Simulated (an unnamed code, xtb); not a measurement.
## Ligand exchange: CH4S + SnH3(SH) → CH4S2 + SnH4

Species: CH4S (methanethiol) `CS`, singlet; SnH3(SH), singlet; CH4S2 (methyl hydrodisulfide) `CSS`, singlet; SnH4 `[SnH4]`, singlet. The partners trade H for SH: S–H and Sn–SH bonds give way to S–SH and Sn–H.

Shapes, held fixed at every level: PBE0-D4/def2-TZVP. Flexible molecules stand in one conformer, not always the lowest. Programs: unnamed code, xtb 6.7.1. The zero-point and thermal change to 298 K, harmonic and unscaled (PBE0-D4/def2-TZVP), is -4.0 kJ/mol.

```json
{"level": "GFN0-xTB", "kind": "semi-empirical", "ΔH(298 K) (kJ/mol)": "-3.8", "less CCSD(T)/def2-TZVPP": "-87.8", "core time (sum over the molecules)": "–"}
{"level": "SPW92/def2-TZVPP", "kind": "LDA", "ΔH(298 K) (kJ/mol)": "+64.2", "less CCSD(T)/def2-TZVPP": "-19.8", "core time (sum over the molecules)": "4.7 s"}
{"level": "PBE-D4/def2-TZVPP", "kind": "GGA", "ΔH(298 K) (kJ/mol)": "+69.8", "less CCSD(T)/def2-TZVPP": "-14.2", "core time (sum over the molecules)": "8.9 s"}
{"level": "r2SCAN-D4/def2-TZVPP", "kind": "meta-GGA", "ΔH(298 K) (kJ/mol)": "+76.6", "less CCSD(T)/def2-TZVPP": "-7.4", "core time (sum over the molecules)": "17 s"}
{"level": "PBE0-D4/def2-TZVPP", "kind": "global hybrid", "ΔH(298 K) (kJ/mol)": "+76.1", "less CCSD(T)/def2-TZVPP": "-7.9", "core time (sum over the molecules)": "9.5 s"}
{"level": "wB97X-V/def2-TZVPP", "kind": "range-separated hybrid", "ΔH(298 K) (kJ/mol)": "+79.2", "less CCSD(T)/def2-TZVPP": "-4.8", "core time (sum over the molecules)": "27 s"}
{"level": "CCSD(T)/def2-SVP", "kind": "coupled cluster or CI", "ΔH(298 K) (kJ/mol)": "+95.5", "less CCSD(T)/def2-TZVPP": "+11.5", "core time (sum over the molecules)": "5.9 s"}
{"level": "CCSD/def2-TZVPP", "kind": "coupled cluster or CI", "ΔH(298 K) (kJ/mol)": "+86.2", "less CCSD(T)/def2-TZVPP": "+2.2", "core time (sum over the molecules)": "–"}
{"level": "CCSD(T)/def2-TZVPP", "kind": "coupled cluster or CI", "ΔH(298 K) (kJ/mol)": "+84.0", "less CCSD(T)/def2-TZVPP": "0.0", "core time (sum over the molecules)": "76 s"}
```

The highest level, CCSD(T)/def2-TZVPP, gives ΔH(298 K) = +84.0 kJ/mol; the levels span -3.8 to +95.5. They disagree on the sign: 8 of 9 are positive. GFN0-xTB strays far from the other rows. The column of differences is taken from that level and isn't an error. No measured value is set beside it here. For atoms past krypton def2 sets carry core potentials with scalar relativity. Outer-core shells of Sn are correlated, in sets that cover them unevenly. Core time is wall time times threads, on shared x86 and Arm servers, and rough.

Run times: wall time, on various AMD EPYC and Intel Xeon processors (where recorded). For example: PBE0-D4/def2-TZVPP single point in the unnamed code (4 runs, 5 to 7 atoms), 0.35 to 2.2 s each on 2 to 4 threads; wB97X-V/def2-TZVPP single point in the unnamed code (4 runs, 5 to 7 atoms), 0.9 to 6 s each on 2 to 4 threads; PBE0-D4/def2-TZVP vibrational analysis in the unnamed code (4 runs, 5 to 7 atoms), 7.5 to 57 s each on 2 to 4 threads. Some hosts were shared, so the times are rough. The unnamed code was a development build.
